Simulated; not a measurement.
Consider the ligand exchange at a Ge–N bond: `C=C[N](C)[GeH3]` + `OC(O)F` → `OC(F)[O][GeH3]` + `C=CNC`.

Isolated molecules relaxed with PBE0-D4/def2-TZVP; ΔE leaves out vibrations. CBS: MP2 limit from def2 TZ/QZ plus the TZ coupled-cluster correction, frozen cores. DFT in def2-TZVPP. B3LYP here is the variant with VWN-RPA as its local correlation; programs differ in this. For Ge outer-core shells are correlated without core-valence functions, which leaves a few kJ/mol of doubt a bond. Scalar relativity is left out up to krypton. Each species was taken in one conformer, which may not be the lowest.

```tsv
level	ΔE (kJ/mol)	difference from CCSD(T)/CBS
PBE0-D4	-21.8	-2.5
B2PLYP	-27.5	-8.2
PBE	-27.1	-7.8
r2SCAN	-28.6	-9.3
PBE0	-25.1	-5.8
B3LYP	-33.3	-14.0
MP2/def2-TZVPP	-15.1	4.2
SCS-MP2/def2-TZVPP	-20.5	-1.2
HF/def2-QZVPP	-38.1	-18.8
CCSD/CBS(def2)	-21.4	-2.1
CCSD(T)/CBS	-19.3	0
```

Largest T1 diagnostic among the species: 0.012.

In def2-TZVPP, CCSD(T) changes the Hartree–Fock value by +18.3 kJ/mol (the triples alone add +2.1 kJ/mol) and MP2 changes it by +22.5 kJ/mol. The D4 term adds +6.0 kJ/mol with B3LYP and +3.3 kJ/mol with PBE0; it sums over pairs of atoms, weighted by their polarisabilities, and B3LYP, whose exchange is more repulsive, gets the larger term.

CCSD(T)/CBS has its own doubt, a few kJ/mol and more with outer-core shells, so smaller differences from it don't rank the levels.

Wall times of runs on species here (7 to 14 atoms): PBE0-D4/def2-TZVPP single point (4 runs), 2.1 to 4.1 s each; MP2/def2-QZVPP single point (4 runs), 12 to 37 s each; PBE0-D4/def2-TZVP vibrational analysis (3 runs), 60 s to 4.1 min each; CCSD(T)/def2-TZVPP single point (4 runs), 44 s to 14 min each. They ran on 2 to 4 threads of Arm Neoverse V1 or Arm Neoverse V2 (where recorded). Some hosts were shared with other jobs. The program was a development build.
